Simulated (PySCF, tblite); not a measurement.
Isomers of C5H2F3N, one GFN2-xTB conformer each. Single-point energies are computed at PBE0/pcSseg-1 (PySCF, gas phase, no added dispersion term), electronic only.

| SMILES | GFN2-xTB relative energy (kcal/mol) |
| --- | --- |
| [H]/N=C\C#CC(F)=C(F)F | 0.0 |
| N#CCC1(F)C(F)=C1F | 10.0 |
| N#C[C@@]1(F)C(F)=C1CF | 8.5 |

Conformers: `[N:1]#[C:2][CH2:3][C:4]1([F:5])[C:6]([F:7])=[C:8]1[F:9]` with C2–C3–C4–F5 -178°; `[N:1]#[C:2][C@@:3]1([F:4])[C:5]([F:6])=[C:7]1[CH2:8][F:9]` with C5–C7–C8–F9 142°.

Problem. What does PBE0/pcSseg-1 give for the same structures?

Solution. 
| SMILES | PBE0/pcSseg-1 E (Eh) | PBE0/pcSseg-1 (kcal/mol) | GFN2-xTB (kcal/mol) | point group |
| --- | --- | --- | --- | --- |
| [H]/N=C\C#CC(F)=C(F)F | -545.25662 | 0.0 | 0.0 | Cs |
| N#C[C@@]1(F)C(F)=C1CF | -545.25504 | 1.0 | 8.5 | C1 |
| N#CCC1(F)C(F)=C1F | -545.25450 | 1.3 | 10.0 | near Cs |

Both levels put the same isomer lowest; measured from each level's own lowest isomer, the values differ by up to 8.7 kcal/mol (N#CCC1(F)C(F)=C1F: 10.0 against 1.3). As drawn, the lowest has a C≡C bond, a C=N bond and an N–H bond, which the highest lacks; the highest has a three-membered ring and a C≡N group, which the lowest lacks. Neighbours under 2.5 kcal/mol apart ([H]/N=C\C#CC(F)=C(F)F and N#C[C@@]1(F)C(F)=C1CF; N#C[C@@]1(F)C(F)=C1CF and N#CCC1(F)C(F)=C1F) can change places with a better method, another conformer or zero-point energy.

Problem. Which frontier levels, dipoles and rotational constants go with these structures?

Solution. 
| SMILES | HOMO (eV, PBE0/pcSseg-1) | LUMO (eV) | dipole (D) | A, B, C (MHz) |
| --- | --- | --- | --- | --- |
| [H]/N=C\C#CC(F)=C(F)F | -7.47 | -2.24 | 1.04 | 3399, 760.2, 621.2 |
| N#C[C@@]1(F)C(F)=C1CF | -9.17 | -1.04 | 4.79 | 1662, 1358, 993.5 |
| N#CCC1(F)C(F)=C1F | -8.74 | -0.09 | 2.31 | 1744, 1279, 1207 |

Problem. What happens when harmonic zero-point energies from GFN2-xTB frequencies are added?

Solution. 
```csv
SMILES,ZPE (kcal/mol),electronic (kcal/mol),with ZPE (kcal/mol)
[H]/N=C\C#CC(F)=C(F)F,36.3,0.0,0.0
N#C[C@@]1(F)C(F)=C1CF,36.6,1.0,1.3
N#CCC1(F)C(F)=C1F,36.8,1.3,1.9
```

The zero-point energies span 0.5 kcal/mol. The order is unchanged.

Problem. As an exercise, what shares would exp(−E/RT) give at 298.15 K from these electronic energies alone (no entropy, no degeneracies)?

Solution. RT = 0.592 kcal/mol: [H]/N=C\C#CC(F)=C(F)F 77.3 %, N#C[C@@]1(F)C(F)=C1CF 14.5 %, N#CCC1(F)C(F)=C1F 8.2 %.

Wall time of the runs with 11 atoms in the input: PBE0/pcSseg-1 NMR shielding in PySCF (3 runs), 17 to 19 s each. They ran on one thread of Arm Neoverse V1. The times give a sense of scale. The hosts were shared, so the times are rough.
